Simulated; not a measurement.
All-electron atom: Ce in [Xe] 4f1 5d1 6s2. Calculated with a radial shooting solver on a logarithmic mesh with Libxc functionals: Dirac Kohn-Sham, LDA (Slater exchange, Perdew-Wang correlation), spin-unpolarised, spherical densities, finite nucleus; open shells fill j = l - 1/2 first; Fermi nuclear charge, rms radius 4.8771 fm.

Unscreened Slater integrals over Kohn-Sham orbitals (cm^-1). Large and small components are both included. Empty in this configuration: 4f7/2.

integral          value
F0(5d3/2,5d3/2)   68727
F2(5d3/2,5d3/2)   34380
F0(5d3/2,6s1/2)   52726
G2(5d3/2,6s1/2)   16413
F0(5d3/2,4f5/2)   89156
F2(5d3/2,4f5/2)   23631
G1(5d3/2,4f5/2)   13718
G3(5d3/2,4f5/2)   10205
F0(5d3/2,5p3/2)   82660
F2(5d3/2,5p3/2)   37766
G1(5d3/2,5p3/2)   43266
G3(5d3/2,5p3/2)   26466
F0(5d3/2,4f7/2)   89029
F2(5d3/2,4f7/2)   23827
G3(5d3/2,4f7/2)   10401
G5(5d3/2,4f7/2)  7702.8
F0(6s1/2,6s1/2)   45941
F0(6s1/2,4f5/2)   59640
G3(6s1/2,4f5/2)  2490.3
F0(6s1/2,5p3/2)   57336
G1(6s1/2,5p3/2)  4358.3
F0(6s1/2,4f7/2)   59596
G3(6s1/2,4f7/2)  2543.6
F0(4f5/2,4f5/2)  187870
F2(4f5/2,4f5/2)   86763
F4(4f5/2,4f5/2)   53948
F0(4f5/2,5p3/2)  129540
F2(4f5/2,5p3/2)   48135
G2(4f5/2,5p3/2)   28136
G4(4f5/2,5p3/2)   21180
F0(4f5/2,4f7/2)  186880
F2(4f5/2,4f7/2)   86257
F4(4f5/2,4f7/2)   53623
G2(4f5/2,4f7/2)   86137
G4(4f5/2,4f7/2)   53552
G6(4f5/2,4f7/2)   38389
F0(5p3/2,5p3/2)  110540
F2(5p3/2,5p3/2)   59358
F0(5p3/2,4f7/2)  129210
F2(5p3/2,4f7/2)   48304
G2(5p3/2,4f7/2)   28500
G4(5p3/2,4f7/2)   21407
F0(4f7/2,4f7/2)  185910
F2(4f7/2,4f7/2)   85763
F4(4f7/2,4f7/2)   53307
F6(4f7/2,4f7/2)   38210

The run behind this took 0.21 s of wall time on one thread of Arm Neoverse N1. The host was shared with other jobs.
